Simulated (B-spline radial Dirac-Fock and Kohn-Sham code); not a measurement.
Scattering functions of Er³⁰⁺

System: the Er³⁰⁺ ion in the configuration 1s2 2s2 2p6 3s2 3p6 3d10 4s2 4p6 4d2.

The computed values come from an atomic code on a B-spline grid: Dirac-Fock densities. f₀ is the Fourier transform of the spherical electron density, S the Waller-Hartree incoherent function, and s = sin θ/λ.

| s (Å⁻¹) | f₀ | S |
| --- | --- | --- |
| 0 | 38.000 | 0.000 |
| 0.09 | 37.789 | 0.197 |
| 0.11 | 37.685 | 0.294 |
| 0.13 | 37.562 | 0.408 |
| 0.16 | 37.340 | 0.612 |
| 0.2 | 36.977 | 0.943 |
| 0.25 | 36.424 | 1.439 |
| 0.31 | 35.627 | 2.140 |
| 0.38 | 34.538 | 3.070 |
| 0.46 | 33.127 | 4.231 |
| 0.57 | 30.995 | 5.907 |
| 0.7 | 28.363 | 7.884 |
| 0.87 | 25.037 | 10.325 |
| 1.06 | 21.781 | 12.793 |
| 1.31 | 18.414 | 15.605 |
| 1.61 | 15.466 | 18.354 |
| 1.98 | 12.685 | 21.040 |
| 2.44 | 9.848 | 23.771 |
| 3 | 7.324 | 26.475 |
| 3.69 | 5.618 | 29.024 |
| 4.55 | 4.625 | 31.303 |
| 5.59 | 3.774 | 33.187 |
| 6.88 | 2.806 | 34.681 |

f₀ starts at the number of electrons, 38, and has fallen to half at s ≈ 1.27 Å⁻¹. The sum of ⟨r²⟩ over the electrons is 3.557 bohr².
